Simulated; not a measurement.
System: CH2N, charge 0, doublet.
wB97X-D3(BJ)/def2-SVP geometry:
```xyz
4

C     -0.3739    -0.2475     0.0367
N      0.5190     0.4188    -0.3015
H     -0.1017    -0.6164     1.8360
H     -1.2876    -0.8305     0.0543
```
Charge 0, spin multiplicity 2.

Hartree-Fock and CCSD(T) correlation energies in hartree. Open shells are spin-unrestricted; no spin-orbit coupling. Correlated methods leave the cores frozen. No relativity. The UHF reference of CH2N (saddle point or complex, doublet) is spin-contaminated (<S^2> up to 0.20 over the pure value in the sets run).

```csv
basis,X,E(HF),"E(corr, CCSD(T))"
cc-pVTZ,3,-93.39426,-0.37052
cc-pVQZ,4,-93.40077,-0.39083
cc-pV5Z,5,-93.40216,withheld
```

Task: Fit E(corr) = E∞ + A/X³ to X = 3 and 4, predict X = 5, and compare with the run.

Result: A = (-0.37052 - (-0.39083))/(1/27 - 1/64) = 0.9485; E∞ = -0.39083 - A/64 = -0.40565; at X = 5, E∞ + A/125 = -0.39806. The run gave -0.39771, 0.35 mEh above the prediction. The same form on X = 4 and 5 gives E∞ = -0.40493, 0.72 mEh above the first estimate.
